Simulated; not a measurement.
Values are calculated unless marked as measured or tabulated.
All-electron atom: Es29+ in [Xe] 4f14 5d2.

Code: a radial shooting solver on a logarithmic mesh with Libxc functionals. Model: Dirac Kohn-Sham, PBE, spin-unpolarised, spherical densities, point nucleus; open shells fill j = l - 1/2 first.

Energy parts (eV):
total: -915937.18
kinetic: 1181599.93
electron-nucleus: -2361151.38
Hartree: 277685.94
exchange-correlation: -14071.67

Orbitals (lengths in bohr, moments of r in powers of bohr):
orbital  occ.  eigenvalue (eV)  <1/r>      <r>  small-component weight
1s1/2       2        -139797.2  142.0  0.01216                1.52e-01
2s1/2       2        -27527.78  36.48  0.05020                3.64e-02
2p1/2       2        -26617.49  36.29  0.04023                3.65e-02
2p3/2       4        -21059.09  24.82  0.05148                2.98e-02
3s1/2       2        -7706.390  13.13   0.1312                1.26e-02
3p1/2       2        -7296.553  13.00   0.1227                1.26e-02
3p3/2       4        -5988.215  9.953   0.1428                1.06e-02
3d3/2       4        -5366.314  9.856   0.1225                1.05e-02
3d5/2       6        -5113.179  9.295   0.1283                1.00e-02
4s1/2       2        -2618.355  5.657   0.2821                4.77e-03
4p1/2       2        -2430.220  5.537   0.2792                4.66e-03
4p3/2       4        -2071.809  4.496   0.3167                3.91e-03
4d3/2       4        -1780.954  4.330   0.3097                3.70e-03
4d5/2       6        -1716.447  4.134   0.3203                3.53e-03
4f5/2       6        -1334.518  3.908   0.3011                3.20e-03
4f7/2       8        -1316.369  3.835   0.3061                3.13e-03
5s1/2       2        -1156.117  2.704   0.5500                1.84e-03
5p1/2       2        -1075.389  2.611   0.5610                1.76e-03
5p3/2       4        -966.7024  2.247   0.6202                1.53e-03
5d3/2       2        -843.9711  2.107   0.6453                1.39e-03
5d5/2       0        -824.8156  2.041   0.6609                1.34e-03

The highest occupied level is 5d3/2 at -843.97 eV. For comparison, the ionisation energy in NIST's Atomic Spectra Database is 861 eV (theoretical). In exact Kohn-Sham theory the highest level is minus the ionisation energy, but local and semilocal functionals leave it too shallow, through self-interaction and a potential that decays too fast; potentials with the right tail come closer. The density falls to 0.001 e/bohr^3 at r = 1.45 bohr. Summed over all electrons, <r^2> = 7.870 bohr^2, which gives a Langevin (diamagnetic) susceptibility term of -6.23 x 10^-6 cm^3/mol.

Beside tabulated values, note that spin-unpolarised runs miss the spin-polarisation part of the exchange energy of open shells.

Run time: the run behind this took 0.16 s (wall time) on one thread (processor not recorded).
